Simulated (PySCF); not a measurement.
(E)-1-chloro-1-fluoroprop-1-ene (C3H4ClF), SMILES C/C=C(\F)Cl.

Coordinates come from a B3LYP-D3(BJ)/def2-SVP optimisation.

Two levels are set side by side: PBE/def2-TZVP (PySCF) and ωB97X/def2-TZVP (PySCF). Same geometry, gas phase. Differences are taken from unrounded values.

| quantity | ωB97X |
|---|---|
| orbital gap (eV) | 11.92 |
| highest occupied level (eV) | -9.52 |
| lowest empty level (eV) | 2.40 |
| dipole moment (D) | 1.77 |
| mean polarisability (bohr³) | 49.9 |

What does PBE give, and how far is it from ωB97X? (Estimate from the structure and the level; the computed values follow.)


| quantity | PBE | PBE minus ωB97X |
|---|---|---|
| orbital gap (eV) | 5.15 | -6.76 |
| highest occupied level (eV) | -5.97 | 3.55 |
| lowest empty level (eV) | -0.82 | -3.21 |
| dipole moment (D) | 1.60 | -0.17 |
| mean polarisability (bohr³) | 51.8 | 2.0 |

Without exact exchange PBE keeps part of each electron's self-repulsion, which lifts occupied levels and narrows the gap. Loosely held outer electrons make PBE densities more polarisable. Differences between two approximate levels are no errors against the true value.

Rough cost on one machine, each run with all the roots and properties that it gave: ωB97X against PBE within a factor of 2.
